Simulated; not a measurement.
**Molecular dynamics of H₆O₃SSi**

The input (input.yaml):

```yaml
crystal:
  periodic: [false, false, false]
  atoms:
    - { symbol: Si, position_ang: [0.051, -0.4075, 0.179] }
    - { symbol: H, position_ang: [1.3695, 0.8924, -0.1432] }
    - { symbol: O, position_ang: [0.533, -0.4305, 1.7236] }
    - { symbol: O, position_ang: [-1.3359, -1.2581, 0.1991] }
    - { symbol: O, position_ang: [0.8408, -1.0693, -1.066] }
    - { symbol: H, position_ang: [0.8056, 1.6743, -0.3082] }
    - { symbol: S, position_ang: [-0.9852, 1.8381, -0.3185] }
    - { symbol: H, position_ang: [1.3163, 0.0344, 2.0051] }
    - { symbol: H, position_ang: [-2.0038, -1.0855, 0.8602] }
    - { symbol: H, position_ang: [0.4217, -1.8085, -1.5059] }
    - { symbol: H, position_ang: [-1.013, 1.6203, -1.6252] }
magnetization:
  spin_polarized: true
basis:
  gaussian: { orbitals: "6-31G" }
hamiltonian:
  xc: pbe
  dispersion: d4
md:
  timestep: 0.5
  n_steps: 107
  ensemble: nve
  temperature: 1000.0
  initial_velocities: maxwell_boltzmann
  seed: 936909
```

Run as:

```bash
$ dft run input.yaml --threads 1 --pin off --max-ram 2048MiB --backend cpu --events-out ev --progress --plain --runs-dir out
```

It starts from a rough guess of a transition structure, not a stationary point.

Output, in part (step lines, the closing report, with atoms numbered from 0):

```
md step     0: t =     0.00 fs  T =  1000.0 K  F+E_penalty+E_count = -24932.07840266 eV  E_kin = 1.163340 eV  conserved = -24930.91506267 eV  (27 SCF iters)
[... lines left out ...]
Total energy: -24933.36171806 eV, -916.2841426993 hartree
Atom 0 at    -0.279476    -0.288419     0.161174 Å, force    -2.841385    -0.264573     0.979892 eV/Å
Atom 1 at     6.968682     2.478001    -0.126627 Å, force     1.283065     0.980399    -0.748140 eV/Å
Atom 2 at     0.636571    -0.283796     1.435345 Å, force     2.255936     0.603288     5.063021 eV/Å
Atom 3 at    -1.435018    -1.494695     0.218976 Å, force    -0.816585    -0.886159    -0.215465 eV/Å
Atom 4 at     0.736483    -0.853904    -0.862069 Å, force     3.533079    -1.858593    -4.932789 eV/Å
Atom 5 at     6.459688     2.088514     0.170948 Å, force    -1.283802    -0.980553     0.747848 eV/Å
Atom 6 at    -0.981194     1.640390    -0.291753 Å, force    -0.634193     1.767352    -0.154315 eV/Å
Atom 7 at     0.926660    -0.453096     2.351697 Å, force    -0.473236     0.210296    -0.955636 eV/Å
Atom 8 at    -2.331948    -1.504459     0.561661 Å, force    -0.635245     0.102378     0.301867 eV/Å
Atom 9 at     0.959531    -1.574475    -1.463981 Å, force    -0.218888     0.219967     0.227830 eV/Å
Atom 10 at    -1.420931     1.271347    -1.542006 Å, force    -0.168746     0.106197    -0.314114 eV/Å
Dipole moment:    -0.295985    -0.385100     0.093273 e Å
```

The steps, from the saved trajectory:

```tsv
time (fs)	T (K)	potential energy less start (eV)	conserved less start (meV/atom)
0.0	1000	0.000	0.00
1.5	1066	-0.077	-0.03
3.0	1200	-0.235	-0.17
4.5	1260	-0.304	-0.14
6.0	1321	-0.373	0.08
7.5	1549	-0.642	-0.27
9.0	1671	-0.781	0.00
10.5	1847	-0.985	-0.03
12.0	2042	-1.216	-0.34
13.5	1978	-1.138	0.01
15.0	2011	-1.177	-0.03
16.5	2149	-1.339	-0.20
18.0	2166	-1.357	-0.04
19.5	2181	-1.375	-0.12
21.0	2105	-1.287	-0.15
22.5	1976	-1.135	0.03
24.0	1950	-1.106	-0.10
25.5	1919	-1.070	-0.02
27.0	1933	-1.087	-0.13
28.5	1913	-1.062	0.00
30.0	2046	-1.216	0.08
31.5	2328	-1.548	-0.33
33.0	2381	-1.607	0.00
34.5	2498	-1.742	0.01
36.0	2707	-1.988	-0.20
37.5	2831	-2.130	-0.02
39.0	2942	-2.262	-0.22
40.5	2893	-2.204	-0.12
42.0	2784	-2.076	-0.02
43.5	2735	-2.020	-0.14
45.0	2678	-1.953	-0.04
46.5	2599	-1.864	-0.35
48.0	2315	-1.528	0.10
49.5	2168	-1.359	-0.06
51.0	2088	-1.267	-0.11
52.5	2027	-1.193	0.12
```

The run went to its last step. The conserved energy stayed within 0.35 meV per atom of its start (net change -0.16 meV per atom), so the integration is sound. The system heated up, since it started high on the potential surface and ran downhill. A run of 0.053 ps of so small a system gives no equilibrium averages. The orbitals stay closed-shell, which can raise the energy where a bond breaks towards radicals; this wasn't checked here. Limits of this set-up: no polarisation functions.

The step under study would form Si1–S7, H2–H6 and break Si1–H2, H6–S7. These pairs go: Si1–S7 2.52 → 2.10 Å, H2–H6 0.98 → 0.71 Å, Si1–H2 1.88 → 7.76 Å, H6–S7 1.80 → 7.47 Å. In the last frame they stand as after the step (other bonds may differ from the relaxed reactants and products). It ends as H2 + H4O3SSi. Pairs count as bonded within 1.25 times the sum of covalent radii (0.12 Å more for H–H).

Last frame:

```xyz
11
Properties=species:S:1:pos:R:3
Si -0.280 -0.288 0.161
H 6.969 2.478 -0.127
O 0.637 -0.284 1.435
O -1.435 -1.495 0.219
O 0.737 -0.854 -0.862
H 6.460 2.088 0.171
S -0.981 1.640 -0.292
H 0.927 -0.453 2.352
H -2.332 -1.504 0.562
H 0.960 -1.575 -1.464
H -1.421 1.271 -1.542
```

Time of the run: 18 min on 1 CPU thread of a shared host.
